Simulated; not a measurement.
Harmonic frequencies (cm⁻¹) at PBE0-D4/def2-TZVP from the program: 102, 147, 164, 219, 254, 275, 463, 605, 632, 701, 770, 800, 924, 942, 946, 981, 991, 1037, 1078, 1138, 1273, 1404, 1484, 1488, 2182, 2199, 2212, 2218, 2228, 3031, 3052, 3098, 3113.

Problem. Which molecule is it?
A. `C[As](C)[SiH3]`
B. `CC([SiH3])[AsH2]`
C. `C[AsH]C[SiH3]`
D. `CC[AsH][SiH3]`

Solution. B.

Wall-clock times of runs on species here: PBE0-D4/def2-TZVP vibrational analysis (4 runs), 3.1 to 4.2 min each. They ran on 4 threads of various AMD EPYC and Arm Neoverse processors (where recorded). Some shared hosts; development build.
